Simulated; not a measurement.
`C=[N][SnH2][CH3]` + `[CH2]1C[SiH2][AlH]1` → `[CH3][Al]1[CH2]C[SiH2]1` + `C=[N][SnH3]`  (formal exchange of groups at a C–Sn bond)

Program: an electronic-structure code. Geometries: PBE0-D4/def2-TZVP. ΔE: electronic, gas phase. CCSD(T)/CBS adds triple-zeta CCSD(T) − MP2 to the extrapolated MP2 energy (def2 sets, frozen cores). def2 core potentials past Kr. For Sn outer-core shells are correlated without core-valence functions, which leaves a few kJ/mol of doubt a bond. One conformer a species, not always the lowest.

```json
{"level": "CCSD/def2-TZVPP", "ΔE (eV)": "-0.15"}
{"level": "MP2/def2-QZVPP", "ΔE (eV)": "-0.11"}
```

(1) What does CCSD(T)/CBS give? (Best estimate.)

Largest T1 diagnostic among the species: 0.014.

Answers

(1) The program gave: -0.12 eV. The listed levels differ from it by -0.03, 0.01 eV.

CCSD(T)/CBS has its own doubt, a few kJ/mol and more with outer-core shells, so smaller differences from it don't rank the levels.

Wall-clock times of runs on species here: CCSD(T)/def2-TZVPP single point (4 runs), 87 s to 13 min each. They ran on 2 to 4 threads of various AMD EPYC and Arm Neoverse processors. Shared hosts; development build.
